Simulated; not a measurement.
Results of a calculation; reference values are marked as such.
Question: Successive ionisation energies (eV) of one element, from differences of total energies of ions in their ground configurations, starting at charge 45: 2395.2, 2482.7, 2549.4, 2616.4, 2683.5, 2750.8, 3116.6, 3182.1, 3246.0, 3336.5, 3403.3, 3468.5, 3841.4, 3919.3, 6434.5, 6589.9, 6745.6, 6901.5, 7057.3, 7274.2, 7437.7, 7601.5. Level of theory: scalar-relativistic Kohn-Sham, SCAN, spin-polarised, spherical densities, finite nucleus; open shells are filled with parallel spins first (spin-orbit coupling, left out, can overturn this in heavy ions); meta-GGA in the generalised Kohn-Sham scheme; Fermi nuclear charge, rms radius 5.6951 fm (a radial shooting solver on a logarithmic mesh with Libxc functionals). Which element is it?

Answer: Francium (Z = 87). The first species listed is Fr45+ in [Kr] 4d6, the last Fr66+ in [Ar] 3d3.

Cost: 23 timed runs behind this took 0.12 to 0.66 s of wall time each (median 0.18 s), on one thread (processor not recorded).
